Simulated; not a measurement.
Reactions of C$_{3}$H$_{4}$F$_{2}$ (`CC(F)=CF`).

Calculated with an electronic-structure code (gas phase, PBE0-D4/def2-TZVP geometries, no zero-point term in ΔE). CBS: MP2 limit from def2 TZ/QZ plus the TZ coupled-cluster correction, frozen cores. This one scheme is used for every species, atoms too. Double bonds are as drawn, so ΔE can hold a change between cis and trans. No spin–orbit coupling; open shells (•) take unrestricted orbitals. Spin–orbit coupling would lower the free atoms: a little for C, F. Bonds to Br are less sure, by a few kJ/mol each and by 10 to 20 or more in all where they break to atoms, as the def2 sets lack core-valence functions. Scalar relativity is left out up to krypton. Each species was taken in one conformer, which may not be the lowest.

Task: Order these by ΔE at CCSD(T)/CBS, lowest first. (Best estimate.)
A. `C/C(F)=C\F` → 3 C• + 2 F• + 4 H•
B. `C/C(F)=C\F` → `FC1(F)CC1`
C. `C/C(F)=C\F` + NH₃ → `C/C(F)=C/N` + H–F
D. `C/C(F)=C\F` + HBr → `F/C=C(\F)Br` + CH₄
E. `C/C(F)=C\F` + H–F → `FC=C(F)F` + CH₄
F. `C/C(F)=C\F` → `C=CC(F)F`
G. `C/C(F)=C\F` + `O[SiH2]S[SiH2]F` → `CO[SiH2]S[SiH2]F` + `F/C=C/F`
H. `C/C(F)=C\F` → `C=C(F)CF`

Result: C (-10.9 kcal/mol), F (-6.7 kcal/mol), H (-0.6 kcal/mol), B (+3.9 kcal/mol), D (+10.5 kcal/mol), E (+14.4 kcal/mol), G (+21.0 kcal/mol), A (+875.2 kcal/mol).

Largest T1 diagnostic: 0.013, for `FC=C(F)F`.

Wall-clock times of runs on species here (2 to 13 atoms): PBE0-D4/def2-TZVP relaxation (14 runs), 0.76 to 56 s each on 2 to 4 threads, plus one NVIDIA H100 GPU for one of the runs; PBE0-D4/def2-TZVP vibrational analysis (11 runs), 1.2 s to 2.3 min each on 2 to 4 threads. They ran on various AMD EPYC, Arm Neoverse and Intel Xeon processors (where recorded). Some hosts and some GPUs were shared with other jobs. The program was a development build.
